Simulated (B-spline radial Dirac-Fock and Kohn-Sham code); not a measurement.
Model: independent-particle radiative and Coulomb Auger rates from relativistic LDA hole-state orbitals, with Dirac-Fock energies. Program: an atomic code on a B-spline grid.

Question: A single inner-shell vacancy in a neutral atom gives this computed emission spectrum. Which element, which hole, and which lines?

```
energy (eV)  relative intensity
    29864.6                 3.2
    34271.8               100.0
    38034.1                 1.0
    39586.7                27.3
    40509.1                 0.3
    41061.6                 7.2
    41408.2                 1.1
```

Answer: Moscovium (Z = 115), hole in L2 (2p1/2). In order of rising energy the lines are Lη (L2-M1), Lβ1 (L2-M4), Lγ5 (L2-N1), Lγ1 (L2-N4), L2-O1, Lγ6 (L2-O4), L2-P4.
